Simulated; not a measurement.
Problem. The table gives one normalised radial function P(r) = r R(r) (large component) of Fr2+ in [Hg] 6p5 (r in bohr). Calculated with a radial shooting solver on a logarithmic mesh with Libxc functionals: Dirac Kohn-Sham, PBE, spin-unpolarised, spherical densities, point nucleus; open shells are shared between the two j in proportion to 2j + 1.

| r | P |
|---|---|
| 0.001645 | 0.0021 |
| 0.002211 | 0.0036 |
| 0.002997 | 0.0063 |
| 0.00403 | 0.0105 |
| 0.005418 | 0.0173 |
| 0.007342 | 0.0281 |
| 0.009872 | 0.0439 |
| 0.01327 | 0.0656 |
| 0.01799 | 0.0931 |
| 0.02418 | 0.1195 |
| 0.03251 | 0.1332 |
| 0.04407 | 0.1134 |
| 0.05924 | 0.0428 |
| 0.08029 | -0.0752 |
| 0.108 | -0.1731 |
| 0.1451 | -0.1533 |
| 0.1967 | 0.0333 |
| 0.2645 | 0.2358 |
| 0.3556 | 0.2067 |
| 0.4819 | -0.1146 |
| 0.6479 | -0.3895 |
| 0.871 | -0.2637 |
| 1.18 | 0.2389 |
| 1.587 | 0.6844 |
| 2.151 | 0.7720 |
| 2.892 | 0.5314 |
| 3.888 | 0.2342 |
| 5.269 | 0.0587 |
| 7.085 | 0.0076 |

Which n and l does it have? It may be an empty orbital.

Solution. n = 6, l = 1: the number of nodes gives n - l - 1 = 4, the rise at small r points to l (this Dirac orbital starts as r^gamma with gamma = sqrt((l + 1)^2 - (Z/c)^2) = 1.90; the j = 3/2 orbital of l + 1 starts with the same power, but with a smaller coefficient, and then steepens), and the extent must fit the shell. The curve is that of 6p3/2; the two j differ most near the nucleus, where j = l - 1/2 has the larger amplitude, and in heavy atoms j = l - 1/2 is also the more compact. 6p3/2: eigenvalue -25.440 eV, 4 radial nodes at r = 0.0667, 0.188, 0.439, 1.04 bohr, <r> = 2.22 bohr, 90 % of the charge inside 3.21 bohr.

Cost: the run behind this took 0.18 s (wall time) on one thread (processor not recorded).
